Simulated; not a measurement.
Values are calculated unless marked as measured or tabulated.
All-electron atom: the nitrogen ion N2+ in [He] 2s2 2p0.75 3p0.25 (fractional occupations, a model configuration). Level of theory: non-relativistic Kohn-Sham, PBEsol, spin-polarised, spherical densities, point nucleus; open shells are filled with parallel spins first (a radial shooting solver on a logarithmic mesh with Libxc functionals).

Normalised radial functions P(r) = r R(r), r in bohr:

```
   r/bohr * 1s down (the largest magnitude, 1.88, reaches the edge; | marks zero)
 0.009014 |        *
  0.01146 |          *
  0.01445 |            *
  0.01837 |                *
  0.02317 |                   *
  0.02945 |                        *
  0.03714 |                            *
  0.04684 |                                  *
  0.05955 |                                       *
  0.07509 |                                             *
  0.09546 |                                                  *
   0.1204 |                                                     *
    0.153 |                                                      *
    0.193 |                                                    *
   0.2434 |                                               *
   0.3094 |                                       *
   0.3902 |                             *
   0.4961 |                  *
   0.6256 |          *
   0.7953 |    *
    1.003 | *
    1.265 *
    1.608 *
    2.028 *
    2.578 *
    3.251 *
    4.133 *
    5.212 *
    6.573 *
    8.356 *
    10.54 *
```

1s down: eigenvalue -425.41 eV, 0 radial nodes, <r> = 0.230 bohr, 90 % of the charge inside 0.412 bohr.

Time and hardware: the calculation behind this took 0.12 s (wall time) on one thread (processor not recorded).
